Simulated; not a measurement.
Values are calculated unless marked as measured or tabulated.
Ac, 89 electrons, occupied as [Rn] 6d1 7s2. Level of theory: non-relativistic Kohn-Sham, PBEsol, spin-polarised, spherical densities, point nucleus; open shells are filled with parallel spins first (spin-orbit coupling, left out, can overturn this in heavy ions); relativity is left out, which matters for an element this heavy (a radial shooting solver on a logarithmic mesh with Libxc functionals).

Unscreened Slater integrals over Kohn-Sham orbitals (eV). They are taken over the spin-up orbitals.

| integral | value |
|---|---|
| F0(7s,7s) | 5.1197 |
| F0(7s,6d) | 5.9154 |
| G2(7s,6d) | 1.6910 |
| F0(7s,6p) | 6.3410 |
| G1(7s,6p) | 0.43178 |
| F0(7s,6s) | 6.4177 |
| G0(7s,6s) | 0.24867 |
| F0(6d,6d) | 7.8797 |
| F2(6d,6d) | 4.0931 |
| F4(6d,6d) | 2.6981 |
| F0(6d,6p) | 9.2846 |
| F2(6d,6p) | 4.3868 |
| G1(6d,6p) | 4.8849 |
| G3(6d,6p) | 3.0449 |
| F0(6d,6s) | 9.5528 |
| G2(6d,6s) | 3.0894 |
| F0(6p,6p) | 12.041 |
| F2(6p,6p) | 6.5955 |
| F0(6p,6s) | 12.727 |
| G1(6p,6s) | 8.7009 |
| F0(6s,6s) | 13.585 |

Derived for the open shells (J is the average intra-shell exchange parameter used in DFT+U). 6d: Racah B = F2/49 - 5 F4/441 = 0.05294 eV, C = 35 F4/441 = 0.2141 eV, C/B = 4.04, F4/F2 = 0.659, J = (F2 + F4)/14 = 0.4851 eV.

Time and hardware: the calculation behind this took 0.27 s of wall time on one thread (processor not recorded).
